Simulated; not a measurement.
Consider the formal exchange of groups at a B–C bond: `C=C(C)BC` + `CC(=O)[SiH2]N` → `CB[SiH2]N` + `C=C(C)C(C)=O`.

Gas-phase electronic energies from the program, PBE0-D4/def2-TZVP geometries. CCSD(T)/CBS is the MP2 limit (def2-TZVPP, def2-QZVPP) plus CCSD(T) − MP2 in def2-TZVPP, frozen cores. Functionals use def2-TZVPP. B3LYP here is the variant with VWN-RPA as its local correlation; programs differ in this. One conformer a species, not always the lowest.

| level | ΔE (kJ/mol) |
| --- | --- |
| B3LYP-D4 | 30.2 |
| ωB97M-V | 31.4 |
| B2PLYP | 30.7 |
| PBE | 24.7 |
| r2SCAN | 24.2 |
| B3LYP | 30.4 |
| HF/def2-TZVPP | 29.0 |
| MP2/def2-TZVPP | 29.9 |

Problem. What does CCSD(T)/CBS give? (An estimate is asked.)

Solution. The program gave: +28.4 kJ/mol. The listed levels differ from it by 1.8, 3.0, 2.3, -3.7, -4.2, 2.0, 0.6, 1.5 kJ/mol.

Largest T1 diagnostic among the species: 0.014.

CCSD(T)/CBS has its own doubt, a few kJ/mol and more with outer-core shells, so smaller differences from it don't rank the levels.

Wall times of runs on species here (12 to 14 atoms): PBE0-D4/def2-TZVPP single point (4 runs), 2.4 to 4.1 s each; CCSD(T)/def2-TZVPP single point (4 runs), 2.6 to 19 min each. They ran on 2 to 4 threads of Arm Neoverse V1 or Arm Neoverse V2. The hosts were shared, and the program was a development build.
